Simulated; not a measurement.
ClO, charge +1, triplet, at a GFN2-xTB geometry (a state made from the parent by changing its charge; the spin is typed, not shown lowest); MP2/6-31G** run with an electronic-structure code.

Here is a job for the program.
Input:
```yaml
crystal:
  periodic: [false, false, false]
  atoms:
    - {symbol: Cl, position_ang: [-0.00000000, -0.00000000, -0.46314092]}
    - {symbol: O, position_ang: [0.00000000, 0.00000000, 0.98417445]}
basis:
  gaussian:
    orbitals: 6-31G__.json
total_charge: 1
magnetization: {spin_polarized: true, initial_magnetization: 2}
correlation: {method: mp2}
```
The basis file holds 6-31G** in the JSON format of the Basis Set Exchange.

Output, abridged:

```
Functional definition: HF
293 factors; integrals over basis functions are off by at most 7.1e-4 eV
mean field evaluation 1: about -14522.3173 eV, gradient 3.1e1 eV
mean field evaluation 2: about -14522.3288 eV, gradient 3.1e1 eV
mean field evaluation 4: about -14526.3846 eV, gradient 3.5e0 eV
mean field evaluation 8: about -14526.6806 eV, gradient 8.2e-2 eV
mean field evaluation 16: about -14526.6019 eV, gradient 1.0e0 eV
mean field evaluation 32: about -14522.9165 eV, gradient 9.1e-1 eV
mean field -14526.68044670 eV, -533.8456598787 hartree, gradient 1.6e-6 eV, S^2 2.038007; 5 other end points of the search recorded, 0 dependent functions left out
6 core orbitals not correlated
reference -14526.68044670 eV, -533.8456598787 hartree; 7, 5 occupied and 21, 23 virtual orbitals, 293 factors
second order -7.61319712 eV of doubles, -0.00000000 eV of singles
Total energy: -14534.29364382 eV, -534.1254397125 hartree
```
